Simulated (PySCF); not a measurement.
Choosing a molecule for a target property.

Each SMILES stands for a single optimised conformer of the isolated species, non-relativistic unless stated; the electronic structure was computed with PySCF and density fitting.

Dipoles, sizes and rotational constants follow the conformer. The torsions of the flexible species, by atom-mapped SMILES:
- `[N:1]#[C:2][C@@H:3]1[C@@H:4]([Cl:5])[CH2:6][C@H:7]1[SiH2:8][SiH3:9]`: C6–C7–Si8–Si9 169°
- `[SiH3:1][CH2:2][C:3]#[C:4][C@@H:5]1[SiH2:6][C@@H:7]1[SiH2:8][Cl:9]`: Si6–C7–Si8–Cl9 95°
- `[CH2:1]=[CH:2][CH2:3]/[C:4](=[N:5]\[SiH3:6])[C@@H:7]([CH3:8])[OH:9]`: C1–C2–C3–C4 -112°, C2–C3–C4–N5 72°, C3–C4–C7–C8 70°, H–O9–C7–C4 -19°
- `[CH3:1][CH:2]([CH3:3])[NH:4][Si@@H:5]1[CH:6]=[CH:7][CH2:8][O:9]1`: C1–C2–N4–Si5 88°, C2–N4–Si5–C6 -91°
- `[CH2:1]=[CH:2][C@H:3]([CH3:4])[NH:5][SiH2:6][C:7]([CH3:8])=[O:9]`: C1–C2–C3–C4 -117°, C2–C3–N5–Si6 146°, C3–N5–Si6–C7 175°, N5–Si6–C7–C8 177°

The conformers of `N#C[Si@@H]1CC[C@@H](Cl)[SiH2]C1` and `COC1=C[C@@H](CN)[SiH2]C1` aren't listed.

Question: Wanted: smallest rotational constant between 0.4 GHz and 0.5 GHz (GFN2-xTB) and dipole moment above 2.6 D (PBE0/pcSseg-1), at GFN2-xTB geometries. Which candidate meets both?
A. `N#C[C@@H]1[C@@H](Cl)C[C@H]1[SiH2][SiH3]`
B. `[SiH3]CC#C[C@@H]1[SiH2][C@@H]1[SiH2]Cl`
C. `C=C[C@H](C)N[SiH2]C(C)=O`
D. `C=CC/C(=N\[SiH3])[C@@H](C)O`
E. `C(C)(C)N[Si@H]1OCC=C1`

Answer: A. Computed values:
```
                                species  smallest rotational constant  dipole moment
 [SiH3]CC#C[C@@H]1[SiH2][C@@H]1[SiH2]Cl                     0.349 GHz         2.31 D
N#C[C@@H]1[C@@H](Cl)C[C@H]1[SiH2][SiH3]                     0.452 GHz         3.58 D
               C=C[C@H](C)N[SiH2]C(C)=O                     0.536 GHz         1.95 D
                  C(C)(C)N[Si@H]1OCC=C1                     0.645 GHz         1.63 D
            C=CC/C(=N\[SiH3])[C@@H](C)O                     0.711 GHz         2.96 D
```

Question: Wanted: HOMO energy above -6.7 eV (PBE0/pcSseg-1) and HOMO–LUMO gap above 6.9 eV (PBE0/pcSseg-1), at GFN2-xTB geometries. Which candidate meets both?
A. `N#C[C@@H]1[C@@H](Cl)C[C@H]1[SiH2][SiH3]`
B. `COC1=C[C@@H](CN)[SiH2]C1`
C. `C1[SiH2][C@H](Cl)CC[Si@H]1C#N`
D. `CC(C)N[Si@@H]1C=CCO1`
E. `[SiH3]CC#C[C@@H]1[SiH2][C@@H]1[SiH2]Cl`
F. `C=CC/C(=N\[SiH3])[C@@H](C)O`

Answer: B. Computed values:
| species | HOMO energy | HOMO–LUMO gap |
| --- | --- | --- |
| N#C[C@@H]1[C@@H](Cl)C[C@H]1[SiH2][SiH3] | -8.40 eV | 7.83 eV |
| C1[SiH2][C@H](Cl)CC[Si@H]1C#N | -8.08 eV | 7.72 eV |
| C=CC/C(=N\[SiH3])[C@@H](C)O | -7.12 eV | 6.17 eV |
| CC(C)N[Si@@H]1C=CCO1 | -6.74 eV | 6.73 eV |
| [SiH3]CC#C[C@@H]1[SiH2][C@@H]1[SiH2]Cl | -6.58 eV | 6.28 eV |
| COC1=C[C@@H](CN)[SiH2]C1 | -6.34 eV | 7.04 eV |

Time and hardware: 7 timed runs behind this (PBE0/pcSseg-1 NMR shielding; inputs of 19 to 22 atoms) took 49 s to 1.9 min of wall time each (median 94 s), on one thread of various Arm Neoverse processors. The hosts were shared, so the times are rough.
